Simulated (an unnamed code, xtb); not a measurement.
One start, two levels: ZnCl2 (intended: bonds Zn1–Cl2, Zn1–Cl3), every atom displaced at random, sigma 0.30 A.

```xyz
3

Zn    -0.2469     0.3289    -0.0337
Cl    -0.7339     0.2839    -2.0252
Cl     0.9808    -0.6127     2.0588
```
Charge 0, spin multiplicity 3.

With GFN2-xTB as run in xtb the first stationary point (minimum) lies 30.4 kcal/mol below the start; the intended bonds are there; point group C2v.

What does PBE0/def2-TZVP, unrestricted in the unnamed code give from the same start?

The same connectivity: the first stationary point (minimum) lies 28.5 kcal/mol below the start; the intended bonds are there; point group C2v.
Distances (Å): Zn1–Cl2 2.350, Zn1–Cl3 2.350; angles (°): Cl2–Zn1–Cl3 68.8. The multiplicity was held at 3; other spin states were not compared, and one may lie lower.
GFN2-xTB: This xTB method has no spin polarisation; the multiplicity only sets the occupations.
PBE0: <S²> = 2.01. Bonds are judged by distance (1.2 times the sum of covalent radii, 1.32 for bridging hydrogen, 1.5 where pieces are held stiffly; atoms across a flat four-ring of two O, N, S or halogen bridges, and doubly bridged s-block atoms, are not joined).
